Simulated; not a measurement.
Ligand exchange: CH4 + C3H7I → HI + C4H10

Species: CH4 (methane) `C`, singlet; C3H7I `CCCI`, singlet; HI (hydrogen iodide), singlet; C4H10 (butane) `CCCC`, singlet. The partners trade CH3 for I: H–CH3 and C–I bonds give way to H–I and C–CH3.

Shapes, held fixed at every level: PBE0-D4/def2-TZVP. Flexible molecules stand in one conformer, not always the lowest. Programs: an electronic-structure code. Electronic energies: no zero-point or thermal term.

```csv
level,kind,ΔE (kJ/mol),less CCSD(T)/def2-TZVPP,core time (sum over the molecules)
HF/def2-TZVPP,Hartree–Fock,-1.0,-9.7,–
PBE-D4/def2-TZVPP,GGA,+13.0,+4.3,15 s
B3LYP-D4/def2-TZVPP,global hybrid,+12.6,+3.9,24 s
PBE0-D4/def2-TZVPP,global hybrid,+8.5,-0.2,15 s
wB97M-V/def2-TZVPP,range-separated hybrid,+7.3,-1.4,53 s
B2PLYP/def2-TZVPP,double hybrid,+10.7,+2.0,30 s
MP2/def2-TZVPP,perturbation theory,+16.0,+7.3,–
CCSD(T)/def2-TZVPP,coupled cluster or CI,+8.7,0.0,6 min
```

The highest level, CCSD(T)/def2-TZVPP, gives ΔE = +8.7 kJ/mol; the levels span -1.0 to +16.0. They disagree on the sign: 7 of 8 are positive. The column of differences is taken from that level and isn't an error. No measured value is set beside it here. For atoms past krypton def2 sets carry core potentials with scalar relativity. Outer-core shells of I are correlated, in sets that cover them unevenly. Core time is wall time times threads, on shared x86 and Arm servers, and rough.

Time and hardware: 28 timed runs behind this (inputs of 2 to 14 atoms) took 0.25 s to 3.1 min of wall time each (median 2.4 s), on 1 to 4 threads of Arm Neoverse V1 or Arm Neoverse V2 (where recorded), plus one NVIDIA H100 GPU for one of the runs. Some hosts and some GPUs were shared, so the times are rough. The program was a development build.
